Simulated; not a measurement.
silicon monoxide (OSi), singlet, at a GFN2-xTB geometry; HF/6-31G**.

This input is right and runs as meant.

Input for the program:
Input:
```yaml
crystal:
  periodic: [false, false, false]
  atoms:
    - {symbol: Si, position_ang: [-0.00000000, -0.00000000, -0.54858264]}
    - {symbol: O, position_ang: [0.00000000, 0.00000000, 0.96001962]}
basis:
  gaussian:
    orbitals: 6-31G__.json
hamiltonian:
  xc: hf
```
The basis file holds 6-31G** in the JSON format of the Basis Set Exchange.

It converges to -363.77823 Eh.

Edit:
```diff
   xc: hf
+kpoints:
+  mp_grid: {grid: [1, 1, 1]}
```

### Question
What happens when this is run?

### Answer
A plane-wave key was typed in a Gaussian-basis run. The program stops before any SCF cycle: `Error: invalid value for 'basis.gaussian': such a run doesn't read kpoints; remove what it names`.

Edit:
```diff
   xc: hf
+magnetization: {spin_polarized: true, initial_magnetization: 1}
```

### Question
What does the program do after this edit?

### Answer
initial_magnetization was given the multiplicity, not the unpaired electrons. The program stops before any SCF cycle: `Error: a molecule whose nuclei and cores have a total charge of 22 cannot have a net charge of 0 together with 1 unpaired electrons`.

Edit:
Input:
```diff
   gaussian:
-    orbitals: 6-31G__.json
+  orbitals: 6-31G__.json
 hamiltonian:
```

### Question
What happens when this is run?

### Answer
The block under gaussian lost its indent. The program stops before any SCF cycle: `Error: YAML parse error: error: line 7 column 11: 'gaussian:' is empty; name the basis at 'orbitals', or remove the key`.

Edit:
```diff
   xc: hf
+accuracy: tight
```

### Question
What happens when this is run?

### Answer
accuracy has a value that isn't offered. The program stops before any SCF cycle: `Error: YAML parse error: error: line 11 column 1: unknown variant 'tight', expected one of low, medium, high`.
